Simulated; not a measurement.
Values are calculated unless marked as measured or tabulated.
Species: Lr50+. Configuration: [Kr] 4d10 4f7. Level of theory: scalar-relativistic Kohn-Sham, r2SCAN, spin-polarised, spherical densities, finite nucleus; open shells are filled with parallel spins first (spin-orbit coupling, left out, can overturn this in heavy ions); meta-GGA in the generalised Kohn-Sham scheme; Fermi nuclear charge, rms radius 5.95 fm (estimated from 0.836 A^(1/3) + 0.57 fm) (a radial shooting solver on a logarithmic mesh with Libxc functionals).

Radial electron density D(r) = 4 pi r^2 rho(r):

r (bohr)   D(r) (e/bohr)  spin D(r)
0.0007009          27.12  -0.000369
0.000891           35.96  -0.000485
0.001133           47.09  -0.000627
0.001429           60.25  -0.000790
0.001816           76.33  -0.000981
0.002309           94.50   -0.00119
0.002935           113.7   -0.00140
0.003731           131.9   -0.00160
0.004743           146.6   -0.00181
0.006029           154.5   -0.00208
0.007665           153.8   -0.00262
0.009666           145.9   -0.00371
0.01229            135.9   -0.00591
0.01562            134.2   -0.00951
0.01986            149.7    -0.0138
0.02525            179.9    -0.0157
0.03209            205.7   -0.00582
0.0408             204.2     0.0437
0.05186            178.3      0.230
0.06541            165.2      0.832
0.08315            186.0       2.67
0.1057             199.1       7.11
0.1344             158.7       15.2
0.1708             113.1       25.3
0.2172             118.0       31.3
0.2761             117.5       26.8
0.3509             67.95       14.6
0.4426             20.67       4.76
0.5626             2.720      0.755
0.7153            0.1365     0.0491
0.9093          0.002118    0.00102

D(r) has 4 maxima, at r = 0.00669, 0.0359, 0.101, 0.247 bohr, and minima at 0.0143, 0.0639, 0.185 bohr, inside which lie 1.80, 10.75, 30.12 electrons.

Cost: the run behind this needed 0.24 s of wall time on one thread (processor not recorded).
